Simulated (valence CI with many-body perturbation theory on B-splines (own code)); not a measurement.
E1 line list for Rn⁷⁹⁺

Level of theory: relativistic CI+MBPT: five valence electrons over a frozen Dirac-Fock core [He], a basis of 11 s, 11 p, 10 d, 8 f, 5 g, 2 h functions for each j, with the one-electron correlation potential Σ1 (screened to all orders), the two-electron term Σ2, the three-electron term Σ3, Breit, model QED; selected single and double excitations, second order for the rest, scaled by the run's own slope (own B-spline code, finite nucleus).

The last digits are not significant, and no measured levels were compared; by estimate large intervals hold to a few tenths of a per cent, small ones and those within an open d or f shell to about a per cent. Among the levels kept, up to 7900 cm⁻¹ of a level comes from second order outside the variational space, and about a tenth of that is noise between levels of different J, which matters for small intervals.

Lines 151 to 200 of 600 in falling wavelength, among levels below 1438.9 Ry, chosen from the strongest by gf and those to the six lowest levels. Wavelengths and rates use the calculated energies. Electric multipoles are in the length gauge, E1 and E2 with the static RPA response of the core. Weak lines are less certain than strong ones. Lines between different terms over intervals too small for the method are left out, as are lines whose strength nearly cancels. The highest levels of a list are the least certain.

Levels are named by their leading jj configuration (3d3/2^4 stands for four electrons in 3d with j = 3/2), which in mixed levels can hold well under half, so a name can repeat and another be missing. Letters in brackets count levels of one name in rising energy.

```tsv
λ vac (nm)	Upper	Lower	A (s⁻¹)	log gf	Branch %
1.258	(2s 2p1/2 2p3/2^2 3d3/2) J=5/2 [e]	(2s 2p1/2 2p3/2^2 3p1/2) J=5/2 [c]	1.76e+12	-0.60	0.1
1.258	(2s 2p1/2 2p3/2^2 3p3/2) J=5/2 [e]	(2s 2p1/2 2p3/2^2 3s) J=3/2 [d]	1.22e+12	-0.76	0.8
1.258	(2s 2p1/2^2 2p3/2 3p3/2) J=3/2 [b]	(2s 2p1/2^2 2p3/2 3s) J=3/2 [b]	3.10e+12	-0.53	0.8
1.256	(2s^2 2p1/2^2 3p3/2) J=3/2	(2s^2 2p1/2^2 3s) J=1/2	7.10e+12	-0.17	65.4
1.255	(2s 2p1/2 2p3/2^2 3p3/2) J=3/2 [e]	(2s 2p1/2 2p3/2^2 3s) J=3/2 [b]	1.79e+12	-0.77	0.3
1.255	(2s^2 2p3/2^2 3d5/2) J=7/2	(2s 2p1/2 2p3/2^2 3s) J=5/2 [a]	6.00e+11	-0.95	11.0
1.254	(2s^2 2p1/2 2p3/2 3p3/2) J=3/2 [b]	(2s^2 2p1/2 2p3/2 3s) J=3/2 [b]	2.22e+12	-0.68	21.7
1.252	(2s 2p1/2^2 2p3/2 3p3/2) J=3/2 [a]	(2s 2p1/2^2 2p3/2 3s) J=5/2	1.39e+12	-0.88	0.2
1.252	(2s 2p1/2 2p3/2^2 3p3/2) J=5/2 [b]	(2s 2p1/2 2p3/2^2 3s) J=5/2 [b]	4.55e+12	-0.19	0.5
1.249	(2s 2p1/2 2p3/2^2 3p3/2) J=5/2 [e]	(2s 2p1/2 2p3/2^2 3s) J=3/2 [b]	3.73e+12	-0.28	2.4
1.243	(2s^2 2p1/2 2p3/2 3p3/2) J=5/2 [b]	(2s^2 2p1/2 2p3/2 3s) J=3/2 [b]	3.61e+12	-0.30	28.2
1.242	(2s 2p1/2^2 2p3/2 3p3/2) J=3/2 [b]	(2s 2p1/2^2 2p3/2 3s) J=1/2	4.03e+12	-0.43	1.0
1.235	(2s 2p1/2^2 2p3/2 3p3/2) J=1/2 [b]	(2s 2p1/2^2 2p3/2 3s) J=1/2	5.79e+12	-0.58	5.8
1.235	(2s^2 2p1/2 2p3/2 3p3/2) J=3/2 [b]	(2s^2 2p1/2 2p3/2 3s) J=1/2	2.22e+12	-0.69	21.7
1.232	(2s^2 2p1/2 2p3/2 3p3/2) J=5/2 [b]	(2s^2 2p1/2 2p3/2 3s) J=5/2	3.77e+12	-0.29	29.5
1.225	(2s 2p1/2 2p3/2^2 3p3/2) J=3/2 [b]	(2s 2p1/2 2p3/2^2 3s) J=3/2 [a]	1.35e+12	-0.92	0.2
1.225	(2s 2p1/2^2 2p3/2 3p3/2) J=5/2 [a]	(2s 2p1/2^2 2p3/2 3s) J=5/2	3.92e+12	-0.28	0.7
1.220	(2s^2 2p1/2 2p3/2 3p3/2) J=3/2 [b]	(2s^2 2p1/2 2p3/2 3s) J=3/2 [a]	2.47e+12	-0.66	24.1
1.218	(2s 2p1/2 2p3/2^2 3p3/2) J=1/2 [d]	(2s 2p1/2 2p3/2^2 3s) J=3/2 [d]	2.79e+12	-0.91	0.8
1.214	(2s^2 2p3/2^2 3p3/2) J=3/2 [a]	(2s^2 2p3/2^2 3s) J=3/2	5.61e+12	-0.30	22.4
1.213	(2s 2p1/2 2p3/2^2 3p3/2) J=3/2 [f]	(2s 2p1/2 2p3/2^2 3s) J=3/2 [c]	4.14e+12	-0.44	1.1
1.208	(2s 2p1/2 2p3/2^2 3p3/2) J=5/2 [b]	(2s 2p1/2 2p3/2^2 3s) J=7/2	1.80e+12	-0.63	0.2
1.207	(2s^2 2p1/2 2p3/2 3p3/2) J=1/2 [b]	(2s^2 2p1/2 2p3/2 3s) J=3/2 [b]	6.37e+12	-0.56	34.7
1.207	(2s 2p1/2 2p3/2^2 3p3/2) J=1/2 [d]	(2s 2p1/2 2p3/2^2 3s) J=1/2 [b]	3.63e+12	-0.80	1.0
1.198	(2s^2 2p3/2^2 3p3/2) J=3/2 [a]	(2s^2 2p3/2^2 3s) J=5/2	1.46e+12	-0.90	5.8
0.6733	(2s^2 2p1/2^2 5p1/2) J=1/2	(2s^2 2p1/2^2 4d3/2) J=3/2	2.08e+13	-0.55	12.8
0.6680	(2s^2 2p1/2^2 5s) J=1/2	(2s^2 2p1/2^2 4p3/2) J=3/2	4.18e+13	-0.25	19.4
0.6435	(2s^2 2p1/2^2 5p3/2) J=3/2	(2s^2 2p1/2^2 4d5/2) J=5/2	1.10e+13	-0.56	12.2
0.6306	(2s^2 2p1/2^2 5g7/2) J=7/2	(2s^2 2p1/2^2 4f7/2) J=7/2	6.11e+12	-0.54	3.4
0.6268	(2s^2 2p1/2^2 5g9/2) J=9/2	(2s^2 2p1/2^2 4f7/2) J=7/2	1.73e+14	1.01	98.0
0.6183	(2s^2 2p1/2^2 5f5/2) J=5/2	(2s^2 2p1/2^2 4d5/2) J=5/2	7.13e+12	-0.61	2.3
0.6180	(2s^2 2p1/2^2 5g7/2) J=7/2	(2s^2 2p1/2^2 4f5/2) J=5/2	1.70e+14	0.89	94.6
0.6120	(2s^2 2p1/2^2 5f7/2) J=7/2	(2s^2 2p1/2^2 4d5/2) J=5/2	1.05e+14	0.68	34.2
0.5958	(2s^2 2p1/2^2 5d3/2) J=3/2	(2s^2 2p1/2^2 4p3/2) J=3/2	1.07e+13	-0.64	4.0
0.5912	(2s^2 2p1/2^2 5f5/2) J=5/2	(2s^2 2p1/2^2 4d3/2) J=3/2	9.92e+13	0.49	31.4
0.5824	(2s^2 2p1/2^2 5d5/2) J=5/2	(2s^2 2p1/2^2 4p3/2) J=3/2	5.73e+13	0.24	9.1
0.5615	(2s^2 2p1/2^2 5s) J=1/2	(2s^2 2p1/2^2 4p1/2) J=1/2	1.25e+13	-0.93	5.8
0.5413	(2s^2 2p1/2^2 5p1/2) J=1/2	(2s^2 2p1/2^2 4s) J=1/2	3.65e+13	-0.49	22.4
0.5096	(2s^2 2p1/2^2 5d3/2) J=3/2	(2s^2 2p1/2^2 4p1/2) J=1/2	3.78e+13	-0.23	14.2
0.5024	(2s^2 2p1/2^2 5p3/2) J=3/2	(2s^2 2p1/2^2 4s) J=1/2	1.65e+13	-0.60	18.4
0.3846	(2s 2p1/2 2p3/2^2 3p3/2) J=7/2 [a]	(2s^2 2p1/2 2p3/2 3p3/2) J=5/2 [a]	1.12e+13	-0.70	15.1
0.3846	(2s 2p1/2 2p3/2^2 3d5/2) J=9/2 [a]	(2s^2 2p1/2 2p3/2 3d5/2) J=7/2 [a]	1.11e+13	-0.61	79.2
0.3844	(2s 2p1/2 2p3/2^2 3p3/2) J=7/2 [b]	(2s^2 2p1/2 2p3/2 3p3/2) J=5/2 [b]	1.05e+13	-0.73	3.3
0.3844	(2s 2p1/2 2p3/2^2 3d5/2) J=9/2 [b]	(2s^2 2p1/2 2p3/2 3d5/2) J=7/2 [b]	7.12e+12	-0.80	30.4
0.3843	(2s 2p1/2 2p3/2^2 3s) J=5/2 [a]	(2s^2 2p1/2 2p3/2 3s) J=3/2 [a]	1.38e+13	-0.74	8.7
0.3833	(2s 2p1/2 2p3/2^2 3d3/2) J=5/2 [a]	(2s^2 2p1/2 2p3/2 3d3/2) J=3/2 [a]	8.97e+12	-0.93	1.3
0.3828	(2s 2p1/2 2p3/2^2 3p1/2) J=5/2 [a]	(2s^2 2p1/2 2p3/2 3p1/2) J=3/2 [a]	1.32e+13	-0.76	1.9
0.3823	(2s 2p1/2 2p3/2^2 3d3/2) J=7/2 [a]	(2s^2 2p1/2 2p3/2 3d3/2) J=5/2 [a]	1.02e+13	-0.75	0.8
0.3814	(2s 2p1/2 2p3/2^2 3d5/2) J=11/2	(2s^2 2p1/2 2p3/2 3d5/2) J=9/2	1.16e+13	-0.52	97.4
0.3812	(2s 2p1/2 2p3/2^2 3s) J=7/2	(2s^2 2p1/2 2p3/2 3s) J=5/2	1.37e+13	-0.62	6.8
```

**Question.** How does gf follow from A for the line at 0.3833 nm?

**Answer.** gf = 1.4992 × (2J+1)_upper × A / σ², with σ = 26091929 cm⁻¹ and 2J+1 = 6: gf = 0.119.

A run of the calculation behind this needed 2.1 min on one thread of Arm Neoverse V2. The host was shared, so the time is rough.
